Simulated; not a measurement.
In V, 45 electrons, occupied as [Kr] 4d9.

Calculated with a radial shooting solver on a logarithmic mesh with Libxc functionals: Dirac Kohn-Sham, PBEsol, spin-unpolarised, spherical densities, point nucleus; open shells are shared between the two j in proportion to 2j + 1.

Energy parts (hartree):
| part | energy |
|---|---|
| total | -5876.52029 |
| kinetic | 6174.74278 |
| electron-nucleus | -14183.81401 |
| Hartree | 2288.32074 |
| exchange-correlation | -155.76980 |

Orbitals (lengths in bohr, moments of r in powers of bohr; r(90%) holds 90 % of the orbital's charge):
| orbital | occ. | eigenvalue (hartree) | <r^4> | <r> | r(90%) | <r^2> | small-component weight |
|---|---|---|---|---|---|---|---|
| 1s1/2 | 2 | -1020.585 | 3.722e-06 | 0.02972 | 0.0534 | 0.001195 | 3.23e-02 |
| 2s1/2 | 2 | -154.3217 | 0.0006509 | 0.1282 | 0.199 | 0.01943 | 6.81e-03 |
| 2p1/2 | 2 | -144.0564 | 0.0004209 | 0.1085 | 0.178 | 0.01446 | 6.84e-03 |
| 2p3/2 | 4 | -136.3130 | 0.0004914 | 0.1138 | 0.185 | 0.01577 | 6.54e-03 |
| 3s1/2 | 2 | -30.73869 | 0.02958 | 0.3485 | 0.513 | 0.1390 | 1.95e-03 |
| 3p1/2 | 2 | -26.59629 | 0.02887 | 0.3395 | 0.511 | 0.1340 | 1.90e-03 |
| 3p3/2 | 4 | -25.19715 | 0.03262 | 0.3506 | 0.527 | 0.1427 | 1.82e-03 |
| 3d3/2 | 4 | -17.86531 | 0.02836 | 0.3223 | 0.509 | 0.1235 | 1.70e-03 |
| 3d5/2 | 6 | -17.57848 | 0.02948 | 0.3258 | 0.514 | 0.1261 | 1.68e-03 |
| 4s1/2 | 2 | -6.15924 | 0.9639 | 0.8436 | 1.22 | 0.8052 | 5.22e-04 |
| 4p1/2 | 2 | -4.79729 | 1.276 | 0.8929 | 1.31 | 0.9101 | 4.65e-04 |
| 4p3/2 | 4 | -4.54742 | 1.448 | 0.9216 | 1.35 | 0.9695 | 4.41e-04 |
| 4d3/2 | 3.6 | -2.41219 | 3.507 | 1.102 | 1.69 | 1.424 | 3.09e-04 |
| 4d5/2 | 5.4 | -2.37719 | 3.661 | 1.114 | 1.71 | 1.455 | 3.03e-04 |

The highest occupied level is 4d5/2 at -64.687 eV. The density falls to 0.001 e/bohr^3 at r = 2.81 bohr. For comparison, the ionisation energy in NIST's Atomic Spectra Database is 69 eV (semi-empirical). In exact Kohn-Sham theory the highest level is minus the ionisation energy, but local and semilocal functionals leave it too shallow, through self-interaction and a potential that decays too fast; potentials with the right tail come closer. Summed over all electrons, <r^2> = 22.79 bohr^2, which gives a Langevin (diamagnetic) susceptibility term of -18.1 x 10^-6 cm^3/mol.

Beside tabulated values, note that spin-unpolarised runs miss the spin-polarisation part of the exchange energy of open shells.

Cost: the calculation behind this needed 0.16 s of wall time on one thread (processor not recorded).
